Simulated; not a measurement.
**Si29H36 with surface Si-H replaced by Si-OH: computed trends**

7 gas-phase species were relaxed and their properties computed with PBE0-D3(BJ)/def2-SVP // PBE-D3(BJ)/def2-SVP. The level after // gave the geometry.

Orbital energies are measured against the vacuum level.

A: Si29H36 nanodot (65 atoms, charge 0, multiplicity 1)
B: Si29H35(OH)1 nanodot, groups spread as far apart as possible (66 atoms, charge 0, multiplicity 1)
C: Si29H34(OH)2 nanodot, groups spread as far apart as possible (67 atoms, charge 0, multiplicity 1)
D: Si29H32(OH)4 nanodot, groups spread as far apart as possible (69 atoms, charge 0, multiplicity 1)
E: Si29H30(OH)6 nanodot, groups spread as far apart as possible (71 atoms, charge 0, multiplicity 1)
F: Si29H27(OH)9 nanodot, groups spread as far apart as possible (74 atoms, charge 0, multiplicity 1)
G: Si29H24(OH)12 nanodot, groups spread as far apart as possible (77 atoms, charge 0, multiplicity 1)

| species | HOMO (eV) | LUMO (eV) | HOMO–LUMO gap (eV) |
|---|---|---|---|
| A | -7.17 | -1.82 | 5.35 |
| B | -7.04 | -1.86 | 5.18 |
| C | -7.01 | -1.90 | 5.11 |
| D | -6.99 | -1.90 | 5.09 |
| E | -6.80 | -2.07 | 4.73 |
| F | -6.63 | -2.28 | 4.35 |
| G | -6.62 | -2.62 | 4.00 |

The HOMO runs from -7.17 eV (A) to -6.62 eV (G), a spread of 0.55 eV. The LUMO runs from -2.62 eV (G) to -1.82 eV (A), a spread of 0.80 eV. The HOMO–LUMO gap runs from 4.00 eV (G) to 5.35 eV (A), a spread of 1.35 eV. The vertical ionisation energy (Delta-SCF) plus ε(HOMO) averages 0.92 eV, a measure of how far orbital energies of this functional are from removal energies. The fundamental gap (ionisation energy minus electron affinity) exceeds the orbital gap by 1.79 eV on average.

PBE-D3(BJ)/def2-SVP minus the first level at the same geometries, species by species (eV):

```
species  HOMO–LUMO gap  vertical ionisation energy (Delta-SCF)
-------  -------------  --------------------------------------
A                -1.57                                   -0.51
B                -1.63                                   -0.51
C                -1.64                                   -0.55
D                -1.64                                       –
E                -1.72                                       –
F                -1.71                                       –
G                -1.70                                       –
```

The mean shift of the HOMO–LUMO gap is -1.66 eV. The mean shift of the vertical ionisation energy (Delta-SCF) is -0.53 eV. Orbital gaps move far more with the share of exact exchange than differences of total energies do.

Derived quantity: redistribution energy (mixed species minus the weighted end members), in kcal/mol. Level 1: PBE0-D3(BJ)/def2-SVP // PBE-D3(BJ)/def2-SVP. Level 2: PBE-D3(BJ)/def2-SVP.

```csv
case,level 1,level 2
"9 of 12 monohydride sites: Si29H27(OH)9 nanodot, groups spread as far apart as possible",-2.4,-2.4
"1 of 12 monohydride sites: Si29H35(OH)1 nanodot, groups spread as far apart as possible",1.3,1.6
"6 of 12 monohydride sites: Si29H30(OH)6 nanodot, groups spread as far apart as possible",2.0,2.4
"2 of 12 monohydride sites: Si29H34(OH)2 nanodot, groups spread as far apart as possible",2.8,3.3
"4 of 12 monohydride sites: Si29H32(OH)4 nanodot, groups spread as far apart as possible",5.6,6.5
```

At level 1 the values run from -2.4 to 5.6 kcal/mol. Level 2 differs from level 1 by 0.4 kcal/mol on average, and both put the cases in the same order.

Limits: lone species in the gas phase, one start for each with no search for lower structures at the DFT level, no frequency check at the DFT level, no zero-point, thermal or spin–orbit terms unless named.

Codes: unnamed code.
